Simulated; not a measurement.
Results of a calculation; reference values are marked as such.
All-electron atom: Te3+ in [Kr] 4d10 5s2 5p1.

Level of theory: scalar-relativistic Kohn-Sham, exchange-only B88, spin-unpolarised, spherical densities, point nucleus (a radial shooting solver on a logarithmic mesh with Libxc functionals).

Energy parts (eV):
part                   energy
total             -184781.459
kinetic            193682.947
electron-nucleus  -445615.171
Hartree             71850.419
exchange            -4699.654

Orbitals (lengths in bohr, moments of r in powers of bohr; r(90%) holds 90 % of the orbital's charge):
orbital  occ.  eigenvalue (eV)      <r>  r(90%)      <r^4>
1s          2        -31664.26  0.02781  0.0500  2.870e-06
2s          2        -4880.948   0.1198   0.185  0.0004925
2p          6        -4384.953   0.1047   0.170  0.0003553
3s          2        -994.8313   0.3222   0.473    0.02142
3p          6        -833.6324   0.3203   0.481    0.02255
3d         10        -589.8196   0.2968   0.467    0.01995
4s          2        -193.7612   0.7642    1.10     0.6436
4p          6        -143.7700   0.8203    1.20     0.9011
4d         10         -70.9172   0.9658    1.48      2.062
4f          0         -11.1249    3.365    5.47      356.7
5s          2         -41.7294    1.928    2.77      25.38
5p          1         -30.7324    2.244    3.25      47.70
6s          0         -16.2223    4.154    5.85      511.9

The highest occupied level is 5p at -30.732 eV. Summed over all electrons, <r^2> = 32.96 bohr^2, which gives a Langevin (diamagnetic) susceptibility term of -26.1 x 10^-6 cm^3/mol.

Run on one thread of a shared host, so times are rough (Arm Neoverse V2): 0.13 s of CPU time, 0.13 s wall, 14 iterations on 2546 mesh points.
